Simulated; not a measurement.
Correlation energies from several functionals, in hartree. Species: Og [Rn] 5f14 6d10 7s2 7p6; Mg+ [Ne] 3s1. All-electron calculation, non-relativistic Kohn-Sham, r2SCAN, spin-polarised, spherical densities, point nucleus; meta-GGA in the generalised Kohn-Sham scheme. Program: a radial shooting solver on a logarithmic mesh with Libxc functionals. Every spin shell is full or empty, so the densities are truly spherical. Functionals are evaluated on that one density, not self-consistently.

functional       Og       Mg+
PW92        -12.885  -0.84204
Wigner      -6.4050  -0.53671
Chachiyo    -12.760  -0.82629
PBE         -7.8600  -0.38292
PW91        -8.3917  -0.42158
AM05        -12.235  -0.75882
revTPSS     -7.9088  -0.39466
SCAN        -7.9012  -0.37908
r2SCAN      -7.9053  -0.38207
B95         -9.8526  -0.44221
Tao-Mo      -7.7231  -0.34501

Cost: of two timed runs behind this, the shorter took 0.14 s of wall time and the longer 0.38 s, on one thread (processor not recorded).
